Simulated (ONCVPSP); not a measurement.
## Logarithmic derivatives: Tl (Z = 81), ONCV

ONCVPSP 4.0.1 input, shortened (lines: element, Z, core and valence counts, functional; n l f; lmax; l rc ep ncon nbas qcut; lloc lpopt rc5 dvloc0; l nproj debl; icmod fcfact rcfact), PBE, non-relativistic:

```
  Tl 81.00   12    3        4      upf
    1    0    2.00
    2    0    2.00
    2    1    6.00
    3    0    2.00
    3    1    6.00
    3    2   10.00
    4    0    2.00
    4    1    6.00
    4    2   10.00
    4    3   14.00
    5    0    2.00
    5    1    6.00
    5    2   10.00
    6    0    2.00
    6    1    1.00
    2
    0    2.55    0.00    4    8    2.40
    1    2.85    0.00    4    7    2.90
    2    1.30    0.00    3    7    8.10
    4    5    1.10    2.00
    0    1    0.60
    1    2    2.60
    2    2    2.60
    1    0.65    0.00
```

The phase is arctan(r·R′/R) of the radial function R(r), unwrapped; energies in Ha, scanned from -2 to 5 Ha. A pole is an energy at which the radial function vanishes at the test radius. The pseudo phase is shifted by a multiple of π to meet the all-electron one at the reference energy, and phase errors are pseudo minus all-electron; the curves can meet again beyond the range given. Levels narrower than the energy grid can be missing from the lists of poles. Where the grid stepped over a known ghost or core level, its pole and its step of π were put in at the level’s energy.

Q: For each channel, where are the poles, and over which energies does the pseudopotential scatter like the atom?

A:

```tsv
channel	radius (bohr)	reference energy (Ha)	poles, all-electron	poles, pseudo	unbroken range about the reference energy with phases within 0.05 rad	phase error 1 Ha above the reference energy (rad)
s	2.59	-0.28	0.81	0.13, 1.05	below 0.0	-3.096
p	2.90	-0.09	0.88, 4.59	-1.83, 0.87, 4.22	-1.8 to 4.4	-0.002
d	1.32	-0.67	2.52	2.52	the whole range	-0.000
```

Note: ghosts flagged at negative energy: s at -264.8 eV, p at -49.9 eV; no localised positive-energy state flagged. A true bound ghost makes a file unfit for plane-wave use.

Phases in the s channel:

```json
{"E (Ha)": "-1.98", "all-electron": "1.270", "pseudo": "1.264"}
{"E (Ha)": "-1.62", "all-electron": "1.204", "pseudo": "1.195"}
{"E (Ha)": "-1.26", "all-electron": "1.081", "pseudo": "1.067"}
{"E (Ha)": "-0.90", "all-electron": "0.778", "pseudo": "0.752"}
{"E (Ha)": "-0.54", "all-electron": "-0.185", "pseudo": "-0.207"}
{"E (Ha)": "-0.18", "all-electron": "-1.093", "pseudo": "-1.095"}
{"E (Ha)": "0.18", "all-electron": "-1.380", "pseudo": "-3.847"}
{"E (Ha)": "0.54", "all-electron": "-1.508", "pseudo": "-4.598"}
{"E (Ha)": "0.90", "all-electron": "-1.589", "pseudo": "-4.685"}
{"E (Ha)": "1.26", "all-electron": "-1.657", "pseudo": "-4.747"}
{"E (Ha)": "1.62", "all-electron": "-1.734", "pseudo": "-4.805"}
{"E (Ha)": "1.98", "all-electron": "-1.849", "pseudo": "-4.874"}
{"E (Ha)": "2.34", "all-electron": "-2.107", "pseudo": "-4.982"}
{"E (Ha)": "2.70", "all-electron": "-3.047", "pseudo": "-5.231"}
{"E (Ha)": "3.06", "all-electron": "-4.122", "pseudo": "-6.207"}
{"E (Ha)": "3.42", "all-electron": "-4.414", "pseudo": "-7.306"}
{"E (Ha)": "3.78", "all-electron": "-4.528", "pseudo": "-7.582"}
{"E (Ha)": "4.14", "all-electron": "-4.591", "pseudo": "-7.690"}
{"E (Ha)": "4.50", "all-electron": "-4.632", "pseudo": "-7.750"}
{"E (Ha)": "4.86", "all-electron": "-4.662", "pseudo": "-7.789"}
```

Time and hardware: the ONCVPSP run behind this needed 4.6 s on one thread (processor not recorded).
